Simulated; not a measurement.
Consider the formal exchange of groups at the Si–Se bond: `C[Se][SiH2]Cl` + `[AlH3]` → `[AlH2][SiH2]Cl` + `C[SeH]`.

Program: an electronic-structure code. Geometries: PBE0-D4/def2-TZVP. ΔE: electronic, gas phase. CCSD(T)/CBS is the MP2 limit (def2-TZVPP, def2-QZVPP) plus CCSD(T) − MP2 in def2-TZVPP, frozen cores. This one scheme is used for every species. Functionals use def2-TZVPP. B3LYP here is the variant with VWN-RPA as its local correlation; programs differ in this. HSE06 is defined as in plane-wave codes. For Se outer-core shells are correlated without core-valence functions, which leaves a few kJ/mol of doubt a bond. Scalar relativity is left out up to krypton. Each species was taken in one conformer, which may not be the lowest.

`C[Se][SiH2]Cl`:

Cartesian coordinates in Å:
```
C -0.390 -1.020 -1.174
Se 0.507 0.721 -1.180
Si 0.331 1.108 1.028
Cl 1.388 -0.257 2.153
H -0.401 -1.361 -2.208
H -1.410 -0.917 -0.811
H 0.170 -1.723 -0.562
H 0.882 2.458 1.276
H -1.076 0.992 1.478
```

`[AlH3]`:

Cartesian coordinates in Å:
```
Al 0.000 0.000 0.000
H -0.256 -0.212 -1.551
H -0.988 0.904 0.850
H 1.243 -0.692 0.701
```

`[AlH2][SiH2]Cl`:

Z-matrix (Å, degrees):
```
Si
Cl 1 2.088
Al 1 2.457 2 101.6
H 1 1.488 2 106.6 3 -122.7
H 1 1.488 2 106.6 3 122.7
H 3 1.586 1 119.6 2 87.5
H 3 1.586 1 119.7 2 -88.0
```

`C[SeH]`:

Cartesian coordinates in Å:
```
C -0.423 0.040 -0.343
Se 0.515 0.305 1.345
H 0.096 0.546 -1.153
H -1.408 0.486 -0.211
H -0.534 -1.021 -0.556
H 1.755 -0.355 0.918
```

| level | ΔE (kcal/mol) | difference from CCSD(T)/CBS |
| --- | --- | --- |
| LDA (SPW92) | 13.5 | -2.7 |
| PBE-D4 | 13.5 | -2.7 |
| revPBE-D4 | 14.4 | -1.8 |
| BLYP-D4 | 15.2 | -1.0 |
| r2SCAN-D4 | 15.4 | -0.8 |
| B97M-V | 17.1 | 0.9 |
| PBE0-D4 | 14.2 | -2.0 |
| B3LYP-D4 | 15.5 | -0.7 |
| r2SCAN0-D4 | 15.7 | -0.5 |
| HSE06-D4 | 14.2 | -2.0 |
| BHLYP-D4 | 16.2 | 0.0 |
| CAM-B3LYP-D4 | 15.4 | -0.8 |
| ωB97X-V | 15.1 | -1.1 |
| ωB97M-V | 16.7 | 0.5 |
| B2PLYP | 15.3 | -0.9 |
| PBE-QIDH | 15.6 | -0.6 |
| PBE | 12.3 | -3.9 |
| BLYP | 12.7 | -3.5 |
| r2SCAN | 15.1 | -1.1 |
| PBE0 | 13.2 | -3.0 |
| B3LYP | 13.5 | -2.7 |
| r2SCANh | 15.2 | -1.0 |
| r2SCAN0 | 15.4 | -0.8 |
| HSE06 | 13.2 | -3.0 |
| CAM-B3LYP | 14.3 | -1.9 |
| LC-ωPBE | 13.9 | -2.3 |
| RPA@PBE/def2-TZVPP | 14.2 | -2.0 |
| HF/def2-SVP | 14.5 | -1.7 |
| CCSD/def2-SVP | 14.1 | -2.1 |
| CCSD(T)/def2-SVP | 14.5 | -1.7 |
| MP2/def2-TZVPP | 18.2 | 2.0 |
| SCS-MP2/def2-TZVPP | 17.1 | 0.9 |
| CCSD/def2-TZVPP | 14.7 | -1.5 |
| CCSD(T)/def2-TZVPP | 15.0 | -1.2 |
| HF/def2-QZVPP | 15.1 | -1.1 |
| MP2/def2-QZVPP | 18.9 | 2.7 |
| SCS-MP2/def2-QZVPP | 17.6 | 1.4 |
| HF/CBS(def2) | 15.1 | -1.1 |
| MP2/CBS(def2) | 19.4 | 3.2 |
| CCSD/CBS(def2) | 15.8 | -0.4 |
| CCSD(T)/CBS | 16.2 | 0 |

Largest T1 diagnostic among the species: 0.010.

The D4 term adds +1.9 kcal/mol with B3LYP and +1.0 kcal/mol with PBE0; it sums over pairs of atoms, weighted by their polarisabilities, and B3LYP, whose exchange is more repulsive, gets the larger term. From BLYP to BHLYP (50 % exact exchange), in def2-TZVPP and without D4, ΔE moves by +2.0 kcal/mol. At CCSD(T), def2-SVP lies −1.7 kcal/mol from the extrapolated value and def2-TZVPP −1.2 kcal/mol.

CCSD(T)/CBS has its own doubt, a few kJ/mol and more with outer-core shells, so smaller differences from it don't rank the levels.

Wall times of runs on species here (4 to 9 atoms): CCSD(T)/def2-SVP single point (4 runs), 0.15 to 3.6 s each on 2 to 4 threads; PBE-D4/def2-TZVPP single point (4 runs), 0.4 to 2.4 s each on 2 to 4 threads; LC-wPBE/def2-TZVPP single point, 2.3 s on 2 threads; r2SCAN0-D4/def2-TZVPP single point (4 runs), 0.7 to 5 s each on 2 to 4 threads; wB97M-V/def2-TZVPP single point (4 runs), 1.4 to 12 s each on 2 to 4 threads; PBE0-D4/def2-TZVP vibrational analysis (4 runs), 6 to 97 s each on 2 to 4 threads. The processor was Arm Neoverse V1 (where recorded). Some hosts were shared with other jobs. The program was a development build.
